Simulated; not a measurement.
Fm XII, 89 electrons, occupied as [Hg] 5f7 6p2.

Calculated with a radial shooting solver on a logarithmic mesh with Libxc functionals: scalar-relativistic Kohn-Sham, PBE, spin-unpolarised, spherical densities, point nucleus.

Energy parts (hartree):
total: -34699.8633
kinetic: 42657.3234
electron-nucleus: -88934.2989
Hartree: 12120.5299
exchange-correlation: -543.4178

Orbitals (lengths in bohr, moments of r in powers of bohr):
orbital  occ.  eigenvalue (hartree)   <1/r>
1s          2             -5262.003   145.0
2s          2             -1022.413   34.17
2p          6             -820.8378   26.91
3s          2             -270.0185   12.46
3p          6             -215.1968   10.45
3d         10             -174.1506   9.593
4s          2             -77.12498   5.456
4p          6             -59.30236   4.668
4d         10             -43.65914   4.211
4f         14             -27.84967   3.873
5s          2             -22.99964   2.533
5p          6             -17.24645   2.154
5d         10             -11.80726   1.834
5f          7              -6.65746   1.427
6s          2              -8.36710   1.190
6p          2              -6.65073   1.004
6d          0              -4.95221  0.8282
7s          0              -4.30161  0.6558

The highest occupied level is 6p at -180.98 eV. The density falls to 0.001 e/bohr^3 at r = 2.50 bohr.

The run behind this took 0.19 s of wall time on one thread (processor not recorded).
